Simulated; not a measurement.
Ideal-gas functions of BH4NSe, SMILES `NB[SeH]` at 298.15 K and 1 bar, from a frequency run at PBE0-D4/def2-TZVP.

Molar mass 107.81 g/mol, point group Cs (symmetry number 1), electronic degeneracy 1, moments of inertia 11.882, 138.554, 150.436 u Å². Harmonic wavenumbers (cm⁻¹, unscaled): 265, 273, 513, 567, 588, 729, 875, 912, 1134, 1346, 1639, 2467, 2652, 3621, 3717.

Use S(trans) = R[1.5 ln M + 2.5 ln T − 1.1517]; rotational temperatures θ = 24.2544 K / I; S(rot) = R[ln(√π/σ · √(T³/θAθBθC)) + 1.5]; for each mode x = 1.438777 ν̃/T, S = R[x/(eˣ − 1) − ln(1 − e⁻ˣ)] and H = RT x/(eˣ − 1); 1 cm⁻¹ = 0.0119627 kJ/mol; R = 8.31446 J/(mol·K).

Q: By hand: the entropy, in J/(mol·K).

A: Translation 167.2. Rotation: θ = 2.0413, 0.1751, 0.1612 K, giving 100.2. Vibration, mode by mode: 6.81, 6.60, 2.62, 2.13, 1.97, 1.14, 0.65, 0.56, 0.23, 0.09, 0.03, 0.00, 0.00, 0.00, 0.00, in all 22.8. Electronic 0.0. Sum 290.2 J/(mol·K).

Q: By hand: H − E and G − E in kJ/mol, counted from the electronic energy.

A: Zero-point energy ½ × 21298 × 0.0119627 = 127.4; thermal vibration 4.5; translation, rotation and pV give 4 RT = 9.9. H − E = 141.8 kJ/mol, and G − E = 141.8 − 298.15 × 290.2/1000 = 55.3 kJ/mol.

Vibration gives 8 % of the entropy. The sum counts one conformer and one mirror image; others add a mixing term.

Wall times of runs on this molecule (7 atoms): PBE0-D4/def2-TZVP relaxation, 16 s; PBE0-D4/def2-TZVP vibrational analysis, 86 s. They ran on 2 threads of Arm Neoverse V1. The hosts were shared with other jobs. The program was a development build.
